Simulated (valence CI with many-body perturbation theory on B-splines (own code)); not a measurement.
Sensitivity of CI+MBPT for Ra24+

Computed by valence CI with perturbative core correlation (CI+MBPT): four valence electrons over a frozen Dirac-Fock core [Kr] 4d10 4f14, radial functions for each j: 6 s, 6 p, 5 d, 3 f, 1 g, with the one-electron correlation potential Σ1 (screened to all orders), the two-electron term Σ2, the three-electron term Σ3, Breit, model QED; selected single and double excitations, second order for the rest, scaled by the run's own slope (own B-spline code, finite nucleus).

No measured levels were compared; by estimate levels hold to about 250 cm⁻¹ or 0.2 % of their energy and the worst to 1 %, as in measured heavy ions of charge 2 to 7. The list stops below the first excitations out of the core.

The reference run has the lowest level (5s^2 5p1/2^2) J=0 and an ionisation energy of 720.599 eV. Its largest variational space holds 5970 state functions.

Levels are named by their leading jj configuration (3d3/2^4 stands for four electrons in 3d with j = 3/2), which in mixed levels can hold well under half, so a name can repeat and another be missing.

Changed runs:
A. scale of Σ1 1 → 0
B. size limit of the variational space 10000 → 3000
C. correlating orbitals by l 3 3 3 2 1 → 4 4 0 0 0; Breit term on → off; QED terms on → off
D. correlating orbitals by l 3 3 3 2 1 → 0 0 0 0 0 (bad on purpose)

Excitation energies of the reference run in cm⁻¹, and shifts in cm⁻¹:

```
                 Level  Reference       A     B       C       D
(5s^2 5p1/2 5p3/2) J=1     384330   -4910     0   +3725    -476
(5s^2 5p1/2 5p3/2) J=2     403519   -4937  -0.2   +4212     -16
    (5s^2 5p3/2^2) J=2     802940   -9862  -0.2   +8037    -312
    (5s^2 5p3/2^2) J=0     844710   -9906     0   +8480    +324
(5s 5p1/2^2 5p3/2) J=2     848013   -5629  +0.5   +5332    -492
(5s 5p1/2^2 5p3/2) J=1     910858   -5750  +0.4   +5879    +169
Ionisation energy (eV)    720.599  -2.819     0  +0.976  -0.136
```

Time and hardware: 5 timed runs behind this needed 65 to 79 s of wall time each (median 78 s), on one thread of Arm Neoverse V1. The hosts were shared, so the times are rough.
